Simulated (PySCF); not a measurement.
A parent and its derivatives

The calculation used TDDFT CAM-B3LYP/def2-SVPD, vertical, gas phase, core orbitals frozen in the response in PySCF 2.14.0, density-fitted response routines. Geometries: GFN2-xTB; one conformer of each isolated species. Triplets are in the Tamm–Dancoff approximation. 'Strongest' means the level of largest summed f among the lowest 8 singlets; it needn't be the same kind of state in each.

Parent: `C[Si@H]1OCC(=O)O1`, with lowest singlet excitation energy 5.79 eV, HOMO–LUMO gap 10.49 eV, oscillator strength of the strongest level 0.24, HOMO energy -9.55 eV, mean static polarisability 64.9 au, energy of the strongest computed level 8.42 eV. Its spectrum: 214 nm (f 0.000); 163 nm (f 0.013); 163 nm (f 0.018); 156 nm (f 0.028); 155 nm (f 0.010).

Shifts from the parent:

```json
{"change": "SiH2 inserted into a O-C bond", "SMILES": "C[Si@@H]1O[SiH2]CC(=O)O1", "Δ S1 (eV)": "-0.20", "Δ gap (eV)": "-0.43", "Δ f (strongest)": "-0.17", "Δ HOMO (eV)": "+0.07", "Δ α (au)": "+22.4", "Δ strongest (eV)": "-0.40"}
{"change": "CH2 inserted into a C-C bond", "SMILES": "C[Si@H]1OCCC(=O)O1", "Δ S1 (eV)": "-0.14", "Δ gap (eV)": "-0.27", "Δ f (strongest)": "-0.05", "Δ HOMO (eV)": "+0.10", "Δ α (au)": "+11.7", "Δ strongest (eV)": "-0.22"}
{"change": "SiH2 inserted into a O-Si bond", "SMILES": "C[Si@H]1OCC(=O)O[SiH2]1", "Δ S1 (eV)": "-0.24", "Δ gap (eV)": "-1.67", "Δ f (strongest)": "-0.21", "Δ HOMO (eV)": "+0.56", "Δ α (au)": "+29.5", "Δ strongest (eV)": "-1.79"}
{"change": "C replaced by Si", "SMILES": "C[Si@@H]1O[SiH2]C(=O)O1", "Δ S1 (eV)": "-1.00", "Δ gap (eV)": "-1.04", "Δ f (strongest)": "-0.15", "Δ HOMO (eV)": "+0.47", "Δ α (au)": "+11.4", "Δ strongest (eV)": "-0.53"}
```

Predict the same shifts for this change: CH2 replaced by C=O (`O=C[Si@@H]1OCC(=O)O1`).

Δ lowest singlet excitation energy -2.68 eV, Δ HOMO–LUMO gap -2.59 eV, Δ oscillator strength of the strongest level -0.21, Δ HOMO energy +0.30 eV, Δ mean static polarisability +1.8 au, Δ energy of the strongest computed level -1.65 eV. Spectrum: 3.11 eV (f 0.000); 5.76 eV (f 0.001); 6.29 eV (f 0.019); 6.49 eV (f 0.003); 6.77 eV (f 0.028). S1 falls most with CH2 replaced by C=O (-2.68 eV); all changes lower it. S1 is simply the lowest singlet of each species and needn't be the same kind of state throughout. Over these 5 changes the shifts of S1 and of the HOMO–LUMO gap correlate with r = 0.82.

Lowest levels of each derivative:
- `C[Si@@H]1O[SiH2]CC(=O)O1`: 5.59 eV (f 0.004); 7.46 eV (f 0.028); 7.54 eV (f 0.024)
- `C[Si@H]1OCCC(=O)O1`: 5.66 eV (f 0.001); 7.62 eV (f 0.018); 7.72 eV (f 0.016)
- `O=C[Si@@H]1OCC(=O)O1`: 3.11 eV (f 0.000); 5.76 eV (f 0.001); 6.29 eV (f 0.019)
- `C[Si@H]1OCC(=O)O[SiH2]1`: 5.56 eV (f 0.005); 5.64 eV (f 0.012); 6.63 eV (f 0.034)
- `C[Si@@H]1O[SiH2]C(=O)O1`: 4.79 eV (f 0.002); 6.51 eV (f 0.011); 7.25 eV (f 0.007)

Time and hardware: 6 timed runs behind this (TDDFT CAM-B3LYP/def2-SVPD; inputs of 12 to 16 atoms) took 75 s to 2.4 min of wall time each (median 1.8 min), on one thread of Arm Neoverse N1. The hosts were shared with other jobs, which can slow a run.
